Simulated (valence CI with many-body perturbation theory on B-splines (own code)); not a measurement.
# Pa LXXXVII in three bases

Calculated by valence CI with perturbative core correlation (CI+MBPT): three valence electrons over a frozen Dirac-Fock core [He], radial functions for each j: 9 s, 9 p, 8 d, 6 f, 3 g, 1 h, with the one-electron correlation potential Σ1 (screened to all orders), the two-electron term Σ2, the three-electron term Σ3, Breit, model QED; selected single and double excitations, second order for the rest, scaled by the run's own slope (own B-spline code, finite nucleus).

The last digits are not significant, and no measured levels were compared; by estimate large intervals hold to a few tenths of a per cent, small ones and those within an open d or f shell to about a per cent.

The reference run has the lowest level (2s^2 2p1/2) J=1/2 and an ionisation energy of 30788.3 eV. Its largest variational space holds 8391 state functions.

Levels are named by their leading jj configuration (3d3/2^4 stands for four electrons in 3d with j = 3/2), which in mixed levels can hold well under half, so a name can repeat and another be missing. Letters in brackets count levels of one name in rising energy.

Changed runs:
A. basis 6 s, 6 p, 5 d, 3 f, 1 g
B. basis 5 s, 5 p, 4 d, 2 f

Excitation energies of the reference run in Ry, and shifts in cm⁻¹:

```csv
Level,Reference,A,B
(2s 2p1/2^2) J=1/2,29.20,-238,-714
(2s^2 2p3/2) J=3/2,284.72,+219,+57
(2s 2p1/2 2p3/2) J=3/2 [a],305.48,-74,-879
(2s 2p1/2 2p3/2) J=5/2,308.64,+439,-0.9
(2s 2p1/2 2p3/2) J=3/2 [b],316.22,+332,+111
(2s 2p1/2 2p3/2) J=1/2,316.23,+246,-174
(2p1/2^2 2p3/2) J=3/2,346.05,-241,-957
(2s 2p3/2^2) J=5/2,591.54,+317,-438
(2s 2p3/2^2) J=1/2,602.35,+163,-316
(2s 2p3/2^2) J=3/2,602.39,+389,+6.6
(2p1/2 2p3/2^2) J=3/2,625.70,+18,-948
(2p1/2 2p3/2^2) J=5/2,627.21,+328,-259
Ionisation energy (eV),30788.3,+0.035,-0.039
```

Timing: 3 timed runs behind this took 3.4 to 8.1 s of wall time each, on one thread of Arm Neoverse V2. The hosts were shared, so the times are rough.
